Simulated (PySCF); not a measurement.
Cartesian coordinates in Å; atom numbers follow the order of the lines, from 1:
```xyz
15

Ru   -0.006   -0.006    0.004
As   -0.006   -0.004    2.410
H     0.767    1.062    3.152
H     0.531   -1.207    3.151
H    -1.316    0.132    3.152
As    0.009   -0.011   -2.402
H     0.702   -1.136   -3.135
H     0.642    1.145   -3.142
H    -1.303   -0.048   -3.153
C     1.907   -0.001    0.010
O     3.060    0.005    0.013
C    -0.960    1.652   -0.004
O    -1.531    2.654   -0.014
C    -0.971   -1.659    0.004
O    -1.557   -2.653    0.000
```

Geometry: PBE0-D3(BJ)/def2-SVP; GIAO absolute shieldings from PySCF 2.14, gas phase, scalar relativity only through the core potential, averaged over equivalent atoms.

At PBE0/pcSseg-1 (def2-TZVP on Ru) (254 basis functions, 120 s wall time on 1 thread of an Arm Neoverse V1, shared host):
| atoms | σ (ppm) |
| --- | --- |
| As2/As6 | 1537.0 |
| H3/H4/H5/H7/H8/H9 | 26.67 |
| C10/C12/C14 | -40.3 |
| O11/O13/O15 | -93.1 |

Estimate the result of repeating the calculation with wB97X-D/pcSseg-1 (def2-TZVP on Ru).

Answers


| atoms | σ at wB97X-D/pcSseg-1 (def2-TZVP on Ru) | change |
| --- | --- | --- |
| As2/As6 | 1527.8 | -9.2 |
| H3/H4/H5/H7/H8/H9 | 26.99 | +0.32 |
| C10/C12/C14 | -41.2 | -0.9 |
| O11/O13/O15 | -92.9 | +0.2 |

The largest change is at As2/As6 (arsenic bonded to Ru, 3 H). Cost: 254 basis functions, 2.1 min wall time on 1 thread of an Arm Neoverse V1, shared host.

Ru is described by an effective core potential, so it has no shielding of its own here; spin–orbit effects on the atoms bonded to it, which can be large, are absent, and the values of these neighbours are rough. Relativistic effects, spin–orbit coupling among them, are left out; they matter for As and for the light atoms bonded to it.
